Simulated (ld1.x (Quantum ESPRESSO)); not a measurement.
Building the TM potential for actinium (Ac) (BLYP, scalar-relativistic).

- Element: actinium (Ac)
- Generator: ld1.x (Quantum ESPRESSO) 7.5
- Type: norm-conserving Troullier–Martins (Kleinman–Bylander form)
- Functional: BLYP
- Relativity: scalar-relativistic
- Frozen core: [Xe] 4f14 5d10
- Valence charge: 11
- Reference configuration: 5f1 6s2 6p6 6d0 7s2 7p0
- Partial waves: 6s (bound): rc 2.60 bohr; 6p (bound): rc 2.10 bohr; 5f (bound): rc 4.20 bohr; 6d (bound, empty): rc 2.70 bohr
- Local potential: the d channel
- Core correction: none

Occupied shells without a wave of their own: 7s. They enter only through the test configuration that unscreens the potential.

Poles of the logarithmic derivatives, all-electron (AE) and pseudo (PS). s: poles at 0.2, 3.3 (AE) and -0.8, 1.5, 4.8 (PS) Ry. p: poles at -1.5, 1.0, 4.3 (AE) and -2.4, 0.1, 3.1 (PS) Ry. d: poles at 0.0, 2.3 (AE) and -0.9, 1.4, 4.7 (PS) Ry. f: poles at 0.1, 1.6, 4.3 (AE) and -0.9, 1.2 (PS) Ry. Test radius 4.56 bohr.

- Configuration tests: no test is counted, since the test run did not reproduce the reference configuration

A Bessel basis up to 400 Ry misses an occupied level by 0.91 Ry, so cutoffs and ghosts were not judged. The potential misses its own reference levels by up to 13.7 eV, so it is not fit for use.

Timing: the run behind this took 11 s of wall time on one thread (processor not recorded).
